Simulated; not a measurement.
`C[SiH2][SiH](F)[SiH3]` + `[SiH3][TeH]` → `C[SiH2][Te][SiH3]` + `F[SiH2][SiH3]`  (cleavage of the Si–Si bond)

Program: an electronic-structure code. Geometries: PBE0-D4/def2-TZVP. ΔE: electronic, gas phase. CCSD(T)/CBS adds triple-zeta CCSD(T) − MP2 to the extrapolated MP2 energy (def2 sets, frozen cores). Functionals use def2-TZVPP. def2 core potentials past Kr. For Te outer-core shells are correlated without core-valence functions, which leaves a few kJ/mol of doubt a bond. Each species was taken in one conformer, which may not be the lowest.

```tsv
level	ΔE (kJ/mol)
PBE0-D4	-64.4
HF/def2-QZVPP	-74.0
```

What does CCSD(T)/CBS give? (Best estimate.)

Computed: -74.0 kJ/mol. The listed levels differ from it by 9.6, 0.0 kJ/mol.

Largest T1 diagnostic among the species: 0.012.

From PBE to PBE0 (25 % exact exchange), in def2-TZVPP and without D4, ΔE moves by −5.7 kJ/mol. The D4 term adds −4.4 kJ/mol with B3LYP and −2.2 kJ/mol with PBE0; it sums over pairs of atoms, weighted by their polarisabilities, and B3LYP, whose exchange is more repulsive, gets the larger term.

B3LYP here is the variant with VWN-RPA as its local correlation; programs differ in this.

CCSD(T)/CBS has its own doubt, a few kJ/mol and more with outer-core shells, so smaller differences from it don't rank the levels.

Wall-clock times of runs on species here (6 to 14 atoms): PBE0-D4/def2-TZVPP single point (4 runs), 1.4 to 3.6 s each on 2 to 4 threads, plus one NVIDIA H100 GPU for one of the runs; PBE0-D4/def2-TZVP vibrational analysis (3 runs), 40 s to 2.9 min each on 2 to 4 threads. The processor was AMD EPYC 7R13 (where recorded). Some hosts and some GPUs were shared, so the times are rough. The program was a development build.
